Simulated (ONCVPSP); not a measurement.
What one change does to a pseudopotential (neptunium (Np), ONCV)

neptunium, optimised norm-conserving Vanderbilt (ONCV), made with ONCVPSP 4.0.1 (PBE, fully relativistic). Core [Xe] 4f14 5d10, reference 5f4 6s2 6p6 6d1 7s2. Waves: 6s+7s: rc 2.65 bohr, ncon 4, nbas 8, qcut 4 1/bohr, 2 projectors; 6p: rc 2.45 bohr, ncon 4, nbas 8, qcut 4.4 1/bohr, 1 projector; 6d: rc 2.75 bohr, ncon 4, nbas 7, qcut 3.6 1/bohr, 2 projectors, debl 2.9 Ha; 5f: rc 1.90 bohr, ncon 3, nbas 8, qcut 10.2 1/bohr, 2 projectors, debl 2.5 Ha. Local part: polynomial inside 1.65 bohr (lpopt 5, dvloc0 0 Ha). Core correction: Teter function fitted to the true core (icmod 2), fcfact 0.15.

Open shells are filled in proportion to 2j + 1.

Change: s: qcut 4.5; p: qcut 4.9; d: qcut 4; f: qcut 11.5.

Cutoffs: the cutoffs (Ha) at which the residual kinetic energy of the hardest occupied pseudo-wave falls to 1 and 0.1 mHa per electron; they do not see the model core or the augmentation charge, which bear on the density cutoff. Errors are all-electron minus pseudo energies relative to the spin-unpolarised reference configuration.

**Question.** How do hardness, ghosts and transferability respond?

**Answer.** The potential gets harder (36 Ha and 41 Ha → 40 Ha and 46 Ha); of the 3 tests that both files solve, the error grows in 0 and shrinks in 1 by more than 15 % and 0.3 meV (median size 5.8 → 4.6 meV); neither file shows a bound ghost.

| quantity | base | changed |
| --- | --- | --- |
| cutoff, loose | 36 Ha | 40 Ha |
| cutoff, tight | 41 Ha | 46 Ha |
| loose cutoff by channel | s 5.3 Ha, p 6.6 Ha, d 5.0 Ha, f 36 Ha | s 6.5 Ha, p 8.3 Ha, d 5.2 Ha, f 40 Ha |
| bound ghosts | none | none |
| GHOST(+) flags under 300 eV | s at 17.5 eV | s at 19.8 eV, s at 22.4 eV |
| tests with a reliable result | 3 of 4 | 3 of 4 |
| error for 5f4 6s2 6p6 6d1 7s1, meV [ΔE 6.83 eV] | -0.9 | -0.7 |
| error for 5f4 6s2 6p6 6d1 7s0, meV [ΔE 19.08 eV] | -5.8 | -4.6 |
| error for 5f4 6s1 6p6 6d1 7s2, meV [ΔE 54.76 eV] | -193 | -171 |
| s: phases at 2.69 bohr within 0.05 rad from the reference energy up to (Ha; the scan ends near 5) | 0.6 | 0.7 |
| p3/2: phases at 2.49 bohr within 0.05 rad from the reference energy up to (Ha; the scan ends near 5) | 0.0 | 0.1 |
| p1/2: phases at 2.49 bohr within 0.05 rad from the reference energy up to (Ha; the scan ends near 5) | -0.2 | -0.2 |
| d5/2: phases at 2.79 bohr within 0.05 rad from the reference energy up to (Ha; the scan ends near 5) | 4.9 | 4.9 |
| d3/2: phases at 2.79 bohr within 0.05 rad from the reference energy up to (Ha; the scan ends near 5) | to the end of the scan | 5.0 |
| f7/2: phases at 1.93 bohr within 0.05 rad from the reference energy up to (Ha; the scan ends near 5) | to the end of the scan | to the end of the scan |
| f5/2: phases at 1.93 bohr within 0.05 rad from the reference energy up to (Ha; the scan ends near 5) | to the end of the scan | to the end of the scan |
| rms error of d²Exc/dni dnj with the model core, mHa | 3.31 | 3.26 |

The phases are scanned on a grid, which can step over a narrow ghost, so a range of agreement may be shorter than given.

Run times: of two timed runs behind this, the shorter took 8.8 s of wall time and the longer 9.4 s, on one thread (processor not recorded).
